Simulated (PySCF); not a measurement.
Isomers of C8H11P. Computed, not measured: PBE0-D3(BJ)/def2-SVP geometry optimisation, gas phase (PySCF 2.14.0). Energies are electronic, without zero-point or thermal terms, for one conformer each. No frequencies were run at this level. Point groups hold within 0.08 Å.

Problem. Rank from lowest to highest electronic energy at this level (kcal/mol).
A. `[CH3:1][CH:2]=[C:3]=[P:4][C:5]1=[CH:6][CH2:7][CH2:8][CH2:9]1` with C3–P4–C5–C6 177°, C5–C6–C7–C8 -14°, C6–C7–C8–C9 21°, C7–C8–C9–C5 -21°, P4–C5–C9–C8 -169°
B. `[CH2:1]=[CH:2][c:3]1[cH:4][pH:5][c:6]([CH3:7])[c:8]1[CH3:9]` with C1–C2–C3–C4 -28°
C. `Cc1cpcc(C)c1C`
D. `[CH3:1][PH:2][c:3]1[cH:4][cH:5][c:6]([CH3:7])[cH:8][cH:9]1` with C1–P2–C3–C4 79°
E. `[CH2:1]=[CH:2][P:3]1[CH:4]=[CH:5][CH:6]([CH3:7])[CH:8]=[CH:9]1` with C1–C2–P3–C4 129°, C2–P3–C4–C5 120°, C4–C5–C6–C7 110°, C5–C6–C8–C9 16°, C2–P3–C9–C8 -120°
F. `[CH:1]#[C:2][CH2:3][P@@:4]1(=[CH2:5])[CH:6]=[C:7]1[CH2:8][CH3:9]` with C2–C3–P4–C5 164°, C6–C7–C8–C9 3°

Solution. D (0.0), C (2.0), B (32.4), E (43.6), A (49.5), F (130.0).

As drawn, the lowest has an aromatic ring, which the highest lacks; the highest has a three-membered ring, a C≡C bond and a C=C bond outside aromatic rings, which the lowest lacks. Neighbours under 2.5 kcal/mol apart (CPc1ccc(C)cc1 and Cc1cpcc(C)c1C) can change places with a better method, another conformer or zero-point energy.

```json
{"SMILES": "CPc1ccc(C)cc1", "E (Eh)": "-652.01403", "E rel (kcal/mol)": "0.0", "dipole (D)": "1.67", "point group": "C1", "A, B, C (MHz)": "3785, 716.4, 665.0"}
{"SMILES": "Cc1cpcc(C)c1C", "E (Eh)": "-652.01088", "E rel (kcal/mol)": "2.0", "dipole (D)": "2.70", "point group": "near Cs", "A, B, C (MHz)": "1691, 1471, 798.3"}
{"SMILES": "C=Cc1c[pH]c(C)c1C", "E (Eh)": "-651.96236", "E rel (kcal/mol)": "32.4", "dipole (D)": "1.21", "point group": "C1", "A, B, C (MHz)": "2165, 1106, 749.4"}
{"SMILES": "C=CP1C=CC(C)C=C1", "E (Eh)": "-651.94457", "E rel (kcal/mol)": "43.6", "dipole (D)": "1.27", "point group": "Cs", "A, B, C (MHz)": "3500, 841.4, 756.7"}
{"SMILES": "CC=C=PC1=CCCC1", "E (Eh)": "-651.93521", "E rel (kcal/mol)": "49.5", "dipole (D)": "1.75", "point group": "C1", "A, B, C (MHz)": "2859, 727.5, 606.5"}
{"SMILES": "C#CC[P@@]1(=C)C=C1CC", "E (Eh)": "-651.80687", "E rel (kcal/mol)": "130.0", "dipole (D)": "2.63", "point group": "C1", "A, B, C (MHz)": "1627, 1152, 751.8"}
```

Problem. How do the relative energies change in single points at PBE0/pcSseg-1 (no added dispersion term) on the same geometries?

Solution. 
```
              SMILES  PBE0-D3(BJ)/def2-SVP (kcal/mol)  PBE0/pcSseg-1 (kcal/mol)  shift
       CPc1ccc(C)cc1                              0.0                       0.0    0.0
       Cc1cpcc(C)c1C                              2.0                       2.7   +0.7
   C=Cc1c[pH]c(C)c1C                             32.4                      31.9   -0.5
    C=CP1C=CC(C)C=C1                             43.6                      41.3   -2.3
      CC=C=PC1=CCCC1                             49.5                      47.4   -2.1
C#CC[P@@]1(=C)C=C1CC                            130.0                     125.7   -4.3
```

Each column counts from its own lowest isomer. The order is unchanged; the largest shift is 4.3 kcal/mol.

Problem. As an exercise, what shares would exp(−E/RT) give at 2000 K from these electronic energies alone (no entropy, no degeneracies)?

Solution. RT = 3.974 kcal/mol: CPc1ccc(C)cc1 62.2 %, Cc1cpcc(C)c1C 37.8 %, C=Cc1c[pH]c(C)c1C under 0.1 %, C=CP1C=CC(C)C=C1 under 0.1 %, CC=C=PC1=CCCC1 under 0.1 %, C#CC[P@@]1(=C)C=C1CC under 0.1 %.

Wall time of the runs with 20 atoms in the input: PBE0/pcSseg-1 NMR shielding (6 runs), 30 to 72 s each; PBE0-D3(BJ)/def2-SVP geometry optimisation (6 runs), 74 s to 8.4 min each. They ran on one thread of various Arm Neoverse and Intel Xeon processors (where recorded). This isn't a like-for-like benchmark. Some hosts were shared, so the times are rough.
